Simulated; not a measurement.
Values are calculated unless marked as measured or tabulated.
Correlation energies from several functionals, in hartree. Species: Rg [Rn] 5f14 6d10 7s1; Re [Xe] 4f14 5d5 6s2; B+ [He] 2s2. Code: a radial shooting solver on a logarithmic mesh with Libxc functionals. Model: non-relativistic Kohn-Sham, LDA (Slater exchange, Perdew-Wang correlation), spin-polarised, spherical densities, point nucleus. Every spin shell is full or empty, so the densities are truly spherical. Functionals are evaluated on that one density, not self-consistently.

| functional | Rg | Re | B+ |
|---|---|---|---|
| PW92 | -12.087 | -7.6682 | -0.25161 |
| VWN5 | -12.133 | -7.7004 | -0.25257 |
| PZ | -12.103 | -7.6681 | -0.25141 |
| Wigner | -6.0215 | -3.9498 | -0.19345 |
| Chachiyo | -11.967 | -7.5778 | -0.24597 |
| LYP | -6.1987 | -3.9935 | -0.10694 |
| PW91 | -7.8476 | -4.8061 | -0.10246 |
| TPSS | -7.3415 | -4.4719 | -0.093280 |
| revTPSS | -7.3920 | -4.5131 | -0.098592 |
| SCAN | -7.4040 | -4.5397 | -0.091089 |
| Tao-Mo | -7.2203 | -4.3698 | -0.070309 |

Run times: 3 timed runs behind this needed 0.09 to 0.41 s of wall time each, on one thread (processor not recorded).
